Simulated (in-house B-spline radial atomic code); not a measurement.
U⁶⁺. Computed with a B-spline radial atomic code. Model: all-electron spherical atom, spin shells full or empty, radial basis limit, no spin-orbit coupling, Breit or QED, empty-state partial waves extrapolated as (l+1/2)^-4, RPA, G0W0 and static COHSEX of the highest shell as one setting changes (uncorrelated shells keep exact exchange).

Without the two-electron picture change, core correlation of heavy ions comes too large.

Given: element U; charge 6; filled core Xe; hamiltonian one-electron scalar X2C; mean-field start PBE; highest l of empty states 9; nuclear rms radius 5.8571 fm; highest mean-field shell 6p.

Shell: 4f 7 7, 5d 5 5, 6s 1 1, 6p 3 3 (electrons up and down).

| lowest nl shells left uncorrelated | RPA correlation energy (hartree) | G0W0 level (eV) | G0W0 minus most complete (meV) | COHSEX level (eV) | linearised minus solved G0W0 (meV) |
| --- | --- | --- | --- | --- | --- |
| 0 | -7.9725 | -93.102 | 0 | -96.372 | -76.7 |
| 1 | -7.684 | -93.101 | 0.3 | -96.372 | -76.7 |
| 2 | -7.4581 | -93.101 | 0.4 | -96.372 | -76.7 |
| 3 | -6.8083 | -93.101 | 1.2 | -96.37 | -76.7 |
| 4 | -6.6035 | -93.101 | 0.8 | -96.371 | -76.7 |
| 5 | -5.9644 | -93.106 | -3.8 | -96.383 | -76.8 |
| 6 | ? | ? | ? | ? | ? |
| 7 | ? | ? | ? | ? | ? |
| 8 | -4.1305 | -93.13 | -28.3 | -96.436 | -77.6 |
| 9 | -3.1406 | -93.102 | -0.5 | -96.386 | -76.6 |
| 10 | -1.7017 | -93.003 | 98.7 | -96.19 | -73.5 |
| 11 | -1.5664 | -93.004 | 98.3 | -96.198 | -73.4 |
| 12 | -1.1451 | -92.991 | 110.8 | -96.205 | -74.2 |
| 13 | -0.34859 | -92.586 | 515.3 | -95.481 | -67.2 |
| 14 | -0.24737 | -92.837 | 264.5 | -95.741 | -79.1 |

Problem. What follows for lowest nl shells left uncorrelated = 6?

Solution. RPA correlation energy -4.8855 hartree; G0W0 level -93.097 eV; G0W0 minus most complete 4.7 meV; COHSEX level -96.362 eV; linearised minus solved G0W0 -76.6 meV.

Problem. What follows for lowest nl shells left uncorrelated = 7?

Solution. RPA correlation energy -4.6981 hartree; G0W0 level -93.101 eV; G0W0 minus most complete 0.3 meV; COHSEX level -96.369 eV; linearised minus solved G0W0 -76.7 meV.

Timing: 15 timed runs behind this took 1.2 to 6.1 s of wall time each (median 3.5 s), on one thread of Arm Neoverse V1. The hosts were shared with other jobs.
